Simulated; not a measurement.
Isomers of C2H6GeO2, relaxed with PBE0-D4/def2-TZVP; electronic energies, one conformer each and not always the lowest. Functionals use def2-TZVPP; CBS adds triple-zeta CCSD(T) − MP2 to the MP2 limit of def2-TZVPP and def2-QZVPP.

Outer-core shells of Ge are correlated without core-valence functions. Scalar relativity is left out up to krypton. Spin–orbit coupling is left out.

Order them by energy at frozen-core CCSD(T)/CBS, lowest first. (Estimate.)
A. `[GeH3][O]C1CO1`
B. `CC(=O)[O][GeH3]`
C. `C[C@@H]1[O][Ge@@H]1[OH]`

B (0.0 kJ/mol), C (100.1 kJ/mol), A (206.3 kJ/mol).

How do B2PLYP, PBE-D4, ωB97M-V, MP2/CBS(def2) place them (kJ/mol, against `CC(=O)[O][GeH3]`)? (Estimate.)

The calculation gave: 
```tsv
isomer	B2PLYP	PBE-D4	ωB97M-V	MP2/CBS(def2)
`C[C@@H]1[O][Ge@@H]1[OH]`	118.1	107.5	119.7	88.5
`[GeH3][O]C1CO1`	213.8	201.8	207.4	205.8
```

Wall-clock times of runs on species here: CCSD(T)/def2-TZVPP single point (3 runs), 4.5 to 5 min each. They ran on 4 threads of Arm Neoverse V1 or Arm Neoverse V2. Shared hosts; development build.
